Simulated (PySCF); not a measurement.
How methods differ on the ionisation energy of Rf⁸⁰⁺

Rf⁸⁰⁺ [Ar] 3d6 [3d3/2^4 3d5/2^2, M_J = 4] → Rf⁸¹⁺ [Ar] 3d5 [3d3/2^4 3d5/2^1, M_J = 5/2], as a difference of total energies. Calculation: PySCF 2.14, in an uncontracted even-tempered set (14 s from 33 bohr⁻², ratio 2.8; 13 p from 43 bohr⁻², ratio 2.8; 8 d from 43 bohr⁻², ratio 2.8; 3 f from 140 bohr⁻², ratio 3); the two-component X2C-1e Hamiltonian. Correlated levels: [Ne] frozen; the 68 highest virtual spinors dropped. "Screened" scales the spin-orbit matrix elements by Boettger's factors to mimic the two-electron term; Breit and QED terms are absent.

```tsv
method	ionisation energy (eV)
GHF (spin-free)	11102.4
GMP2 (spin-free)	11103.5
GHF (screened spin-orbit)	10986.3
GMP2 (screened spin-orbit)	10986.1
```

Breit and QED terms and the two-electron picture change are absent.

The spin-free rows relax to the high-spin LS determinant and lack the spin-orbit shift.

The labels give the starting determinants; with spin-orbit coupling the two ends relaxed to ⟨J²⟩ = 20.00, ⟨L²⟩ = 14.27, ⟨S²⟩ = 2.82 and ⟨J²⟩ = 8.75, ⟨L²⟩ = 7.58, ⟨S²⟩ = 2.74.

For comparison: 10980 ± 150 eV (theoretical estimate listed by NIST; NIST Atomic Spectra Database, ionization energies).
